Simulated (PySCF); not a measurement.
CH₄ClFOSi, SMILES CO[SiH](F)Cl. Atoms are numbered in the order given.

```xyz
9

Si     0.0759     0.1558     0.4484
F     -0.0076     1.7402     0.1247
Cl     1.8593    -0.5662    -0.2485
O     -1.1145    -0.6300    -0.3550
C     -2.5038    -0.3734    -0.2558
H     -0.0124     0.0053     1.9134
H     -2.7479     0.6496    -0.5897
H     -2.8695    -0.5031     0.7788
H     -3.0335    -1.0889    -0.9014
```

The structure is a stationary point at B3LYP-D3(BJ)/def2-SVP. One conformer was computed; it need not be the lowest.

Two levels are set side by side: PBE/pcSseg-1 (PySCF) and KT2/pcSseg-1 (PySCF). GIAO shifts against CFCl3 (¹⁹F), H2O (¹⁷O), HCl (³⁵Cl), TMS (²⁹Si), TMS (¹H), TMS (¹³C) at the same level; non-relativistic, no solvent, atoms listed together averaged. Without spin–orbit terms, shifts of atoms bonded to Cl or Br come out too high at both levels. Differences are taken from unrounded values.

```json
[
 {"quantity": "δ(²⁹Si) of Si1 (ppm)", "PBE": "-26.2"},
 {"quantity": "δ(¹⁹F) of F2 (ppm)", "PBE": "-150.6"},
 {"quantity": "δ(³⁵Cl) of Cl3 (ppm)", "PBE": "88.8"},
 {"quantity": "δ(¹⁷O) of O4 (ppm)", "PBE": "68.1"},
 {"quantity": "δ(¹³C) of C5 (ppm)", "PBE": "56.9"},
 {"quantity": "δ(¹H) of H6 (ppm)", "PBE": "5.62"}
]
```

Task: These are the PBE values. What does KT2 give? (The exact figures need the calculation; the answer reports its results.)

Result: 
| quantity | KT2 | PBE minus KT2 |
|---|---|---|
| δ(²⁹Si) of Si1 (ppm) | -23.3 | -3.0 |
| δ(¹⁹F) of F2 (ppm) | -156.8 | 6.2 |
| δ(³⁵Cl) of Cl3 (ppm) | 88.9 | -0.1 |
| δ(¹⁷O) of O4 (ppm) | 64.8 | 3.3 |
| δ(¹³C) of C5 (ppm) | 56.3 | 0.6 |
| δ(¹H) of H6 (ppm) | 5.58 | 0.04 |

Rough cost on one machine, each run with all the roots and properties that it gave: KT2 against PBE within a factor of 2.
